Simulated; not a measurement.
The numbers below are computed, except where a source is named.
Problem. Species: Fm4+. Configuration: [Rn] 5f10. Level of theory: scalar-relativistic Kohn-Sham, BLYP, spin-polarised, spherical densities, finite nucleus; open shells are filled with parallel spins first (spin-orbit coupling, left out, can overturn this in heavy ions); Fermi nuclear charge, rms radius 5.89 fm (estimated from 0.836 A^(1/3) + 0.57 fm) (a radial shooting solver on a logarithmic mesh with Libxc functionals). Some entries of the table are withheld. Estimate them.

orbital,occ.,eigenvalue (eV),<r> (bohr)
1s down,1,-142618.8,0.01200
1s up,1,-142618.8,0.01200
2s up,1,-27599.44,0.05032
2s down,1,-27599.42,0.05032
2p up,3,-22197.56,0.04811
2p down,3,-22197.54,0.04811
3s up,1,-7185.380,0.1301
3s down,1,-7184.758,0.1301
3p up,3,-5713.947,0.1364
3p down,3,-5713.283,0.1364
3d up,5,-4596.772,0.1246
3d down,5,-4596.245,0.1246
4s up,1,-1951.011,0.2794
4s down,1,-1950.613,0.2794
4p up,3,-1471.957,0.3047
4p down,3,-1471.628,0.3047
4d up,5,-1046.427,0.3149
4d down,5,-1046.057,0.3149
4f up,7,-616.1737,0.3047
4f down,7,-615.5815,0.3046
5s up,1,-485.8907,0.5667
5s down,1,-484.0364,0.5659
5p up,3,-332.1577,0.6426
5p down,3,-329.8180,0.6417
5d up,5,-186.1854,(1)
5d down,5,-183.5323,(2)
6s up,1,(3),1.220
6s down,1,(4),1.227
6p up,3,-68.0667,1.502
6p down,3,-66.5847,1.516
5f up,7,-52.4320,(5)
5f down,3,-49.9119,(6)

Solution. 
(1) 5d up <r> (bohr): 0.7400
(2) 5d down <r> (bohr): 0.7393
(3) 6s up eigenvalue (eV): -105.8918
(4) 6s down eigenvalue (eV): -103.7628
(5) 5f up <r> (bohr): 1.019
(6) 5f down <r> (bohr): 1.031

Time and hardware: the calculation behind this needed 0.36 s of wall time on one thread (processor not recorded).
